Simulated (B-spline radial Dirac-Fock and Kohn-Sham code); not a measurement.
Fm³⁺: scattering cross sections and density moments

System: fermium as Fm³⁺ in the configuration 1s2 2s2 2p6 3s2 3p6 3d10 4s2 4p6 4d10 4f14 5s2 5p6 5d10 5f11 6s2 6p6.

Input of the calculation (task.json; shells as n, l, electrons):

```json
{"items": [{
  "Z": 100,
  "q": 3,
  "cfg": [[1, 0, 2], [2, 0, 2], [2, 1, 6], [3, 0, 2], [3, 1, 6], [3, 2, 10], [4, 0, 2], [4, 1, 6], [4, 2, 10], [4, 3, 14], [5, 0, 2], [5, 1, 6], [5, 2, 10], [5, 3, 11], [6, 0, 2], [6, 1, 6]],
  "A": 257,
  "rrms": 5.8852,
  "do": ["scatter"],
  "s": [0.0, 0.08, 0.1, 0.13, 0.16, 0.19, 0.24, 0.29, 0.35, 0.44, 0.53, 0.66, 0.8, 0.99, 1.21, 1.49, 1.83, 2.24, 2.75, 3.37, 4.14, 5.08, 6.24],
  "pz": [0, 0.1, 0.14, 0.2, 0.28, 0.4, 0.57, 0.81, 1.1, 1.6, 2.3, 3.2, 4.6, 6.5, 9.2, 13.0, 18.0, 26.0, 37.0, 52.0, 74.0],
  "hv_scatter": [2000, 8047.8, 10000, 17479.3, 20000, 30000, 50000, 1000000]
}]}
```

Launch: `python xray_run.py task.json out`

Calculated with a radial B-spline solver, using relativistic Hartree-Fock (Dirac-Fock) wave functions, averaged over the configuration.

```
Sum of ⟨r⟩                          : 48.25 bohr
Sum of ⟨r²⟩                         : 47.83 bohr²
Sum of ⟨1/r⟩                        : 919.33 per bohr
Langevin diamagnetic susceptibility : -37.9 × 10⁻⁶ cm³/mol
Lamb shielding (α²/3)Σ⟨1/r⟩         : 16320 ppm
```

Coherent scattering is the Thomson cross section weighted by f₀², without anomalous dispersion; incoherent scattering is Klein-Nishina weighted by S. The Lamb formula is the non-relativistic shielding expression. Electron correlation is left out.

| hν (keV) | coherent (b) | incoherent (b) | incoherent per electron (b) |
| --- | --- | --- | --- |
| 2 | 5738 | 2.627 | 0.0271 |
| 8.0478 | 3106 | 13.46 | 0.139 |
| 10 | 2610 | 16.13 | 0.166 |
| 17.4793 | 1518 | 23.94 | 0.247 |
| 20 | 1302 | 25.86 | 0.267 |
| 30 | 773.7 | 31.11 | 0.321 |
| 50 | 376.5 | 36.43 | 0.376 |
| 1000 | 1.913 | 20.20 | 0.208 |

Incoherent scattering overtakes coherent scattering between 50 and 1000 keV.
